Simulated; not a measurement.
Reactions of `O[SiH2][SiH]([SiH3])S`.

Program: an electronic-structure code. Geometries: PBE0-D4/def2-TZVP. ΔE: electronic, gas phase. CBS: MP2 limit from def2 TZ/QZ plus the TZ coupled-cluster correction, frozen cores. DFT in def2-TZVPP. B3LYP here is the variant with VWN-RPA as its local correlation; programs differ in this. One conformer a species, not always the lowest.

| reaction | CCSD(T)/CBS(def2) (kJ/mol) |
| --- | --- |
| `O[SiH2][SiH]([SiH3])S` + `OC(O)F` → `O[SiH2]OC(O)F` + `[SiH3][SiH2]S` | ? |
| `O[SiH2][SiH]([SiH3])S` + `NC(O)O` → `NC(O)O[SiH3]` + `O[SiH2][SiH2]S` | -74 |
| `O[SiH2][SiH]([SiH3])S` + `O[Si](F)(Cl)Cl` → `O[SiH2]O[Si](F)(Cl)Cl` + `[SiH3][SiH2]S` | -130 |
| `O[SiH2][SiH]([SiH3])S` + `BN[SiH2]F` → `BN([SiH3])[SiH2]F` + `O[SiH2][SiH2]S` | ? |
| `O[SiH2][SiH]([SiH3])S` + `O=C[SiH]([SiH3])Cl` → `O[SiH2][SiH](S)Cl` + `O=C[SiH]([SiH3])[SiH3]` | -8 |
| `O[SiH2][SiH]([SiH3])S` + `BN[SiH2]CO` → `BN[SiH]([SiH3])S` + `OC[SiH2][SiH2]O` | 2 |
| `O[SiH2][SiH]([SiH3])S` + `N=C(O)F` → `O/C(F)=N/[SiH3]` + `O[SiH2][SiH2]S` | -41 |

Task: Fill in the missing values. (Best estimate.)

Result: Computed: `O[SiH2][SiH]([SiH3])S` + `OC(O)F` → `O[SiH2]OC(O)F` + `[SiH3][SiH2]S`: -112.6 kJ/mol; `O[SiH2][SiH]([SiH3])S` + `BN[SiH2]F` → `BN([SiH3])[SiH2]F` + `O[SiH2][SiH2]S`: -32.1 kJ/mol.

Largest T1 diagnostic: 0.016, for `O=C[SiH]([SiH3])[SiH3]`.

Wall times of runs on species here: CCSD(T)/def2-TZVPP single point (19 runs), 9 s to 16 min each. They ran on 2 to 4 threads of various AMD EPYC, Arm Neoverse and Intel Xeon processors (where recorded), plus one NVIDIA H100 GPU for one of the runs. Some shared hosts and GPUs; development build.
